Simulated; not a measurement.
CH₅B₄, that is [closo-1-CB4 (H on C)]- with one electron fewer. The state is a doublet with charge 0. Geometry PBE-D4/def2-SVPD; atoms count from 1.

```xyz
10

B    -0.491    0.950   -0.213
B     0.402   -0.762   -0.667
C    -1.067   -0.463   -0.354
B     1.142    0.517    0.294
B    -0.145   -0.328    0.957
H    -0.850    2.039   -0.571
H     0.960   -1.435   -1.493
H    -2.037   -0.904   -0.592
H     2.208    1.015    0.514
H    -0.123   -0.628    2.125
```

Estimate the Mulliken populations from the PBE0/def2-TZVPD orbitals of the program.


```json
{"atom": "B1", "charge (e)": "-0.31", "spin (α − β)": "0.18"}
{"atom": "B2", "charge (e)": "-0.32", "spin (α − β)": "0.18"}
{"atom": "C3", "charge (e)": "-0.05", "spin (α − β)": "0.06"}
{"atom": "B4", "charge (e)": "0.31", "spin (α − β)": "0.26"}
{"atom": "B5", "charge (e)": "-0.19", "spin (α − β)": "0.34"}
{"atom": "H6", "charge (e)": "0.09", "spin (α − β)": "0.00"}
{"atom": "H7", "charge (e)": "0.09", "spin (α − β)": "0.00"}
{"atom": "H8", "charge (e)": "0.20", "spin (α − β)": "-0.02"}
{"atom": "H9", "charge (e)": "0.10", "spin (α − β)": "-0.01"}
{"atom": "H10", "charge (e)": "0.10", "spin (α − β)": "0.03"}
```
Mulliken values and Mayer orders depend strongly on the basis. With diffuse functions, as here, like atoms can get unlike values, and bond orders can come out too low or too high.

Where does the spin sit?

Summed by element: B 0.95, C 0.06, H -0.01, of 1 unpaired in all. Largest on single atoms: B5 0.34, B4 0.26, B1 0.18.

And the Mayer bond orders between bonded heavy atoms (over 0.3)?

B1–B2 0.67 (1.98 Å); B1–C3 1.12 (1.53 Å); B1–B4 0.66 (1.76 Å); B1–B5 0.98 (1.77 Å); B2–C3 1.13 (1.53 Å); B2–B4 0.66 (1.76 Å); B2–B5 0.97 (1.77 Å); C3–B5 0.79 (1.61 Å); B4–B5 0.84 (1.68 Å).
